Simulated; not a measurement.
Reactions of `[SnH3][CH2]C1=CC1`.

Computed with an electronic-structure code on PBE0-D4/def2-TZVP structures; ΔE is electronic, products minus reactants. CBS: MP2 limit from def2 TZ/QZ plus the TZ coupled-cluster correction, frozen cores. This one scheme is used for every species. Elements past krypton have def2 core potentials. For Sn outer-core shells are correlated without core-valence functions, which leaves a few kJ/mol of doubt a bond. One conformer a species, not always the lowest.

Order these by ΔE at CCSD(T)/CBS, lowest first. (Best estimate.)
A. `[SnH3][CH2]C1=CC1` + `BN` → `N[BH][SnH3]` + `CC1=CC1`
B. `[SnH3][CH2]C1=CC1` + `FCS` → `FC[S][SnH3]` + `CC1=CC1`
C. `[SnH3][CH2]C1=CC1` + CH₃NH₂ → `CN[CH2][SnH3]` + `C1=CC1`
D. `[SnH3][CH2]C1=CC1` + `O[SiH3]` → `[SiH3]OC1=CC1` + `[CH3][SnH3]`
E. `[SnH3][CH2]C1=CC1` + `O[SiH3]` → `[SiH3][O][SnH3]` + `CC1=CC1`
F. `[SnH3][CH2]C1=CC1` + `O=CO` → `O=C[O][SnH3]` + `CC1=CC1`

B (-71.2 kJ/mol), F (-60.7 kJ/mol), E (-48.3 kJ/mol), A (-8.6 kJ/mol), D (+52.8 kJ/mol), C (+62.9 kJ/mol).

Largest T1 diagnostic: 0.017, for `O=C[O][SnH3]`.

Wall-clock times of runs on species here: PBE0-D4/def2-TZVP vibrational analysis (11 runs), 9 s to 2.4 min each. They ran on 2 to 4 threads of various AMD EPYC and Arm Neoverse processors (where recorded). Some shared hosts; development build.
